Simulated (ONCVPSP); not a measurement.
What one change does to a pseudopotential (Np, ONCV)

```json
{"Element": "neptunium (Np)", "Generator": "ONCVPSP 4.0.1", "Type": "optimised norm-conserving Vanderbilt (ONCV)", "Functional": "PBE", "Relativity": "scalar-relativistic", "Frozen core": "[Xe] 4f14 5d10", "Valence charge": "15", "Reference configuration": "5f4 6s2 6p6 6d1 7s1 (charge +1)", "Partial waves": "6s+7s: rc 2.45 bohr, ncon 3, nbas 7, qcut 5.6 1/bohr, 2 projectors; 6p: rc 2.20 bohr, ncon 3, nbas 7, qcut 7.1 1/bohr, 2 projectors, debl 1.7 Ha; 6d: rc 2.75 bohr, ncon 4, nbas 8, qcut 3.7 1/bohr, 2 projectors, debl 3.7 Ha; 5f: rc 1.95 bohr, ncon 4, nbas 8, qcut 10 1/bohr, 2 projectors, debl 1.8 Ha", "Local potential": "polynomial inside 1.80 bohr (lpopt 5, dvloc0 -1 Ha)", "Core correction": "polynomial model core, fcfact 0.25"}
```

Change: f: rc 1.72; local potential polynomial inside 1.72 bohr (lpopt 5, dvloc0 -1 Ha).

Cutoffs: the cutoffs (Ha) at which the residual kinetic energy of the hardest occupied pseudo-wave falls to 1 and 0.1 mHa per electron; they do not see the model core or the augmentation charge, which bear on the density cutoff. Errors are all-electron minus pseudo energies relative to the spin-unpolarised reference configuration.

**Question.** What does the change do?

**Answer.** The potential gets harder (35 Ha and 40 Ha → 39 Ha and 44 Ha); the lowest positive-energy flag moves from s at 36.8 eV to s at 19.9 eV; of the 4 tests that both files solve, the error grows in 1 and shrinks in 0 by more than 15 % and 0.3 meV (median size 11.2 → 11.4 meV); neither file shows a bound ghost. A smaller radius makes the pseudo-wave follow the all-electron one further in, where it bends more sharply, so more plane waves are needed.

```csv
quantity,base,changed
"cutoff, loose",35 Ha,39 Ha
"cutoff, tight",40 Ha,44 Ha
loose cutoff by channel,"s 9.8 Ha, p 15 Ha, d 5.0 Ha, f 35 Ha","s 9.8 Ha, p 15 Ha, d 5.0 Ha, f 39 Ha"
bound ghosts,none,none
GHOST(+) flags under 300 eV,"s at 36.8 eV, p at 145.4 eV","s at 19.9 eV, p at 137.0 eV"
"error for 5f4 6s2 6p6 6d1 7s2, meV [ΔE -6.82 eV]",+3.3,+3.4
"error for 5f4 6s2 6p6 6d1 7s0, meV [ΔE 12.25 eV]",-7.5,-7.3
"error for 5f4 6s2 6p6 6d0 7s0, meV [ΔE 30.60 eV]",-15,-16
"error for 5f5 6s2 6p6 6d1 7s0, meV [ΔE 0.50 eV]",-31,-45
s: phases at 2.49 bohr within 0.05 rad from the reference energy up to (Ha; the scan ends near 5),1.3,0.7
p: phases at 2.24 bohr within 0.05 rad from the reference energy up to (Ha; the scan ends near 5),4.9,4.6
d: phases at 2.79 bohr within 0.05 rad from the reference energy up to (Ha; the scan ends near 5),1.6,1.6
"rms error of d²Exc/dni dnj with the model core, mHa",1.28,1.18
```

The phases are scanned on a grid, which can step over a narrow ghost, so a range of agreement may be shorter than given.

Of two timed runs behind this, the shorter needed 7.7 s of wall time and the longer 7.8 s, on one thread (processor not recorded).
